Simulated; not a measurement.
Computed order of ionisation of phosphorus. At each step one electron was removed from each of the four highest sub-shells of the ion before, moves of one valence electron (up to charge 6) and the configuration listed by NIST were tried, and the lowest configuration was kept. Calculated with a radial shooting solver on a logarithmic mesh with Libxc functionals: Dirac Kohn-Sham, PBE, spin-unpolarised, spherical densities, finite nucleus; Fermi nuclear charge, rms radius of each element as measured or else 0.836 A^(1/3) + 0.57 fm. Sub-shells are occupied by j as written (lower j first in brackets).

species   lowest configuration found  NIST configuration  margin to the next tried (eV)  IE (eV)  NIST IE (eV)       kind
P        [Ne] 3s2 3p(1/2: 2, 3/2: 1)                same                              -    9.696        10.487       exp.
P+       [Ne] 3s2 3p(1/2: 2, 3/2: 0)                same                          0.066   19.182        19.769  semi-emp.
P2+      [Ne] 3s2 3p(1/2: 1, 3/2: 0)                same                          9.657   29.792        30.203       exp.
P3+                         [Ne] 3s2                same                         10.217   52.006        51.444       exp.
P4+                         [Ne] 3s1                same                         10.764   65.060        65.025       exp.
P5+                             [Ne]                same                         136.45   221.51        220.43  semi-emp.
P6+      [He] 2s2 2p(1/2: 2, 3/2: 3)                same                          1.015   267.32         263.6  semi-emp.
P7+      [He] 2s2 2p(1/2: 2, 3/2: 2)                same                          1.098   315.92         309.6  semi-emp.
P8+      [He] 2s2 2p(1/2: 2, 3/2: 1)                same                          1.186   367.15         372.3  semi-emp.
P9+      [He] 2s2 2p(1/2: 2, 3/2: 0)                same                          1.280   422.22         424.4  semi-emp.
P10+     [He] 2s2 2p(1/2: 1, 3/2: 0)                same                         34.774   478.29        479.44  semi-emp.
P11+                        [He] 2s2                same                         30.378   561.62         560.6  semi-emp.
P12+                        [He] 2s1                same                         2121.5   609.69        611.74     theory
P13+                            [He]                same                         2149.7   2837.1        2816.9     theory

Reference values: NIST Atomic Spectra Database (exp. = measured, semi-emp. = semi-empirical, theory = theoretical value adopted there). Spin polarisation and multiplet splitting are left out, so open shells lie too high by an amount that depends on their filling.

Beside tabulated values, note that spin-unpolarised runs miss the spin-polarisation part of the exchange energy of open shells.

Cost: 15 timed runs behind this took 0.03 to 5.3 s of wall time each (median 0.06 s), on one thread (processor not recorded).
